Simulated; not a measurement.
## A basis-limit estimate, worked out

The pair of C2H3O2⁻ (SMILES CC(=O)[O-], atoms 1–7) and C3H3N (SMILES C=CC#N, atoms 8–14), both closed shells, in one local arrangement (a lower one may exist), relaxed at PBE0-D4/def2-TZVPD:

```
atom    x (Å)    y (Å)    z (Å)
  C1   0.0418  -0.5883  -2.1227
  C2   0.3545   0.9102  -1.9376
  O3  -0.1565   1.4382  -0.9127
  O4   1.0654   1.4541  -2.7966
  H5   0.5231  -0.9887  -3.0166
  H6  -1.0409  -0.7300  -2.1957
  H7   0.3788  -1.1500  -1.2454
  C8   0.8366   0.1900   2.1375
  C9  -0.3845   0.0919   1.6157
 C10  -1.4382  -0.5555   2.3172
 N11  -2.3093  -1.0754   2.8690
 H12   1.0917  -0.2135   3.1122
 H13   1.6085   0.6934   1.5666
 H14  -0.5709   0.5238   0.6091
```

Both fragments are computed in the basis of the whole pair.

Computed with an electronic-structure code (basis: def2-TZVPPD and def2-QZVPPD); correlated methods freeze the cores.

Energies in eV:

| quantity | pair | first fragment | second fragment |
| --- | --- | --- | --- |
| Hartree–Fock, triple zeta (X = 3) | -10808.02607 | -6186.15234 | -4621.32296 |
| Hartree–Fock, quadruple zeta (X = 4) | -10808.46389 | -6186.40579 | -4621.50578 |
| MP2 correlation, X = 3 | -40.22051 | -22.21692 | -17.88360 |
| MP2 correlation, X = 4 | -42.86368 | -23.74933 | -18.97792 |
| CCSD(T) correlation, X = 3 | -42.83160 | -23.44118 | -19.27806 |

Task: Work out the interaction energy at the basis limit: extrapolate Hartree–Fock as E(X) = E∞ + A exp(−7.88 √X) and the MP2 correlation as E(X) = E∞ + B X^−2.97 (the exponents that Neese and Valeev fitted for def2-TZVPP and QZVPP, reused here for the diffuse sets), then add CCSD(T) − MP2 in triple zeta.

Result: Each step is linear, so take the differences first (pair − first fragment − second fragment): Hartree–Fock -0.55077 (X = 3) and -0.55232 (X = 4); MP2 correlation -0.11999 and -0.13643; CCSD(T) correlation -0.11236.
Two points give E∞ = E(4) + w [E(4) − E(3)], with w = 1/(exp(7.88 (2 − √3)) − 1) = 0.1377 for Hartree–Fock and w = 1/((4/3)^2.97 − 1) = 0.7407 for the correlation.
Hartree–Fock: -0.55232 + 0.1377 × (-0.00155) = -0.5525 eV.
MP2 correlation: -0.13643 + 0.7407 × (-0.01644) = -0.1486 eV.
CCSD(T) − MP2: -0.11236 − (-0.11999) = 0.0076 eV.
Sum: -0.5525 + (-0.1486) + 0.0076 = -0.6935 eV, or -15.99 kcal/mol. Plain CCSD(T) in triple zeta gives -0.6631 eV, so the larger basis shifts the result by -0.0304 eV.

T1 diagnostic: at most 0.018. The restricted Hartree–Fock reference is unstable towards an unrestricted one at one or more of these structures.

For scale, one of the runs: CCSD(T)/def2-TZVPPD, 404 basis functions, launched by `dft run in.yaml --threads 2 --pin off --events-out ev --progress --plain --max-ram 22528MiB --backend cuda --devices 0, --max-vram 18GiB`. Time: 29 s of wall clock on 2 CPU threads of an AMD EPYC 7R13 and a share of one NVIDIA H100; the host was shared. Peak host memory: 1.9 GiB.
